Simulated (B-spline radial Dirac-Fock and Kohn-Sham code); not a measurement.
Atomic SCF run for Pa³⁺

ΔSCF core binding energies without Breit or QED terms, calculated with an atomic code on a B-spline grid.

Input (task.json):

```json
{"items": [{"Z": 91, "q": 3, "cfg": [[1, 0, 2], [2, 0, 2], [2, 1, 6], [3, 0, 2], [3, 1, 6], [3, 2, 10], [4, 0, 2], [4, 1, 6], [4, 2, 10], [4, 3, 14], [5, 0, 2], [5, 1, 6], [5, 2, 10], [5, 3, 2], [6, 0, 2], [6, 1, 6]], "A": 231, "rrms": 5.6995, "do": "settings", "holes": ["K", "L3", "M5"],
  "settings": [{"rel": "dirac", "method": "hf", "nuc": "fermi", "radius_factor": 1.0, "rmax": 45.0, "h": 0.3, "order": 8, "points": 10, "c_factor": 1.0, "maxit": 60, "damp": 0.5, "ndamp": 3, "tol": 0.0001}]}]}
```

Command: `python xray2_run.py task.json out`

Ground-state iterations:

```
iter   energy (Ha)        error
   1   -27266.91628861  3.46e+00
   2   -27272.20380404  2.20e-01
   3   -27272.93301425  7.00e-02
   4   -27273.01368666  2.88e-02
   5   -27273.02287559  9.07e-03
   6   -27273.02425486  2.20e-03
   7   -27273.02431586  7.63e-04
   8   -27273.02432331  6.07e-05
   9   -27273.02432336  4.58e-06
```

The ground state converged in 9 iterations, with total energy -27273.02432 Ha, virial ratio 1.82281 and highest orbital energy -29.26 eV. ΔSCF binding energies: K (1s) 113330.7 eV, L3 (2p3/2) 16815.4 eV, M5 (3d5/2) 3477.3 eV.
